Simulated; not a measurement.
A set of 12 reactions (ligand exchange), with CCSD(T)/CBS values in kJ/mol:

| reaction | ΔE |
| --- | --- |
| `[GeH3][SbH2]` + `NB(O)Cl` → `NB(Cl)[O][GeH3]` + `[SbH3]` | 34.7 |
| `B[BH][GeH3]` + NH₃ → `N[BH][GeH3]` + BH₃ | -131.8 |
| `[CH3][GeH2][SeH]` + CH₃OH → `C[O][GeH2][SeH]` + CH₄ | -47.3 |
| `C=NB(C)[SiH3]` + H–F → `C=NB(C)F` + SiH₄ | -125.7 |
| `F[SiH](F)[NH][GeH3]` + H₂Se → `F[SiH](F)[SeH]` + `[NH2][GeH3]` | 29.9 |
| `C[SiH]([SiH3])[AsH2]` + `[OH][Mg][SH]` → `[SiH3][O][Mg][SH]` + `C[SiH2][AsH2]` | -116.0 |
| `C[SiH2][CH2][GeH3]` + `N[PH][AlH2]` → `C[SiH2]N[PH][AlH2]` + `[CH3][GeH3]` | -53.5 |
| `FB(S)[SiH2][SiH3]` + `OBCl` → `[SiH3][SiH2]OBCl` + `FBS` | -89.2 |
| `C=C[Si](O)(O)F` + H–F → `O[Si](O)(F)F` + `C=C` | -143.7 |
| `CCB(S)Cl` + `O[SiH3]` → `[SiH3]OB(S)Cl` + `CC` | -116.6 |
| `CNC[AsH2]` + `C[SeH]` → `C[Se][AsH2]` + `CNC` | -65.0 |
| `N[SiH](F)[O][SbH2]` + `OCF` → `N[SiH](F)OCF` + `[OH][SbH2]` | 25.3 |

Computed with an electronic-structure code on PBE0-D4/def2-TZVP structures; ΔE is electronic, products minus reactants. CBS: MP2 limit from def2 TZ/QZ plus the TZ coupled-cluster correction, frozen cores. This one scheme is used for every species. DFT in def2-TZVPP. B3LYP here is the variant with VWN-RPA as its local correlation; programs differ in this. def2 core potentials past Kr. For As, Ge, Mg, Sb, Se outer-core shells are correlated without core-valence functions, which leaves a few kJ/mol of doubt a bond. Scalar relativity is left out up to krypton. Each species was taken in one conformer, which may not be the lowest.

(1) Give the mean, mean absolute and largest difference (level minus CCSD(T)/CBS, kJ/mol) for: PBE-D4, r2SCAN-D4, B3LYP-D4, PBE, r2SCAN, PBE0, B3LYP, HF/def2-TZVPP, MP2/def2-TZVPP, SCS-MP2/def2-TZVPP, CCSD(T)/def2-TZVPP, HF/def2-QZVPP, HF/CBS(def2), CCSD/CBS(def2). (Estimate.)

The largest T1 diagnostic in the set is 0.015, for `C=NB(C)[SiH3]` (customary mark 0.02).

CCSD(T)/CBS is a level of theory with its own doubt, and the functionals carry their triple-zeta basis error, so these figures describe this set and don't rank the functionals.

## Answers

(1) The program gave:
| level | mean | mean absolute | largest |
| --- | --- | --- | --- |
| PBE-D4 | 8.0 | 11.0 | 28.2 |
| r2SCAN-D4 | 0.0 | 4.7 | 12.0 |
| B3LYP-D4 | -2.3 | 3.8 | -8.7 |
| PBE | 6.4 | 10.1 | 23.6 |
| r2SCAN | -0.4 | 5.1 | 12.0 |
| PBE0 | 3.7 | 6.4 | 15.3 |
| B3LYP | -4.9 | 5.2 | -15.5 |
| HF/def2-TZVPP | -16.4 | 18.2 | -49.2 |
| MP2/def2-TZVPP | -2.2 | 3.4 | -9.7 |
| SCS-MP2/def2-TZVPP | -5.7 | 7.0 | -13.3 |
| CCSD(T)/def2-TZVPP | -1.1 | 3.0 | -9.2 |
| HF/def2-QZVPP | -17.3 | 19.3 | -49.2 |
| HF/CBS(def2) | -17.4 | 19.4 | -49.2 |
| CCSD/CBS(def2) | -1.6 | 2.2 | -6.4 |

Wall times of runs on species here (2 to 14 atoms): PBE-D4/def2-TZVPP single point (47 runs), 0.2 to 4.7 s each on 2 to 4 threads, plus one NVIDIA H100 GPU for one of the runs; r2SCAN-D4/def2-TZVPP single point (47 runs), 0.5 to 9 s each on 2 to 4 threads, plus one NVIDIA H100 GPU for one of the runs; PBE0-D4/def2-TZVP relaxation (47 runs), 0.76 to 80 s each on 2 to 4 threads, plus one NVIDIA H100 GPU for 2 of the runs; PBE0-D4/def2-TZVP vibrational analysis (39 runs), 1.2 s to 4.6 min each on 2 to 4 threads. They ran on various AMD EPYC, Arm Neoverse and Intel Xeon processors (where recorded). Some hosts and some GPUs were shared, so the times are rough. The program was a development build.
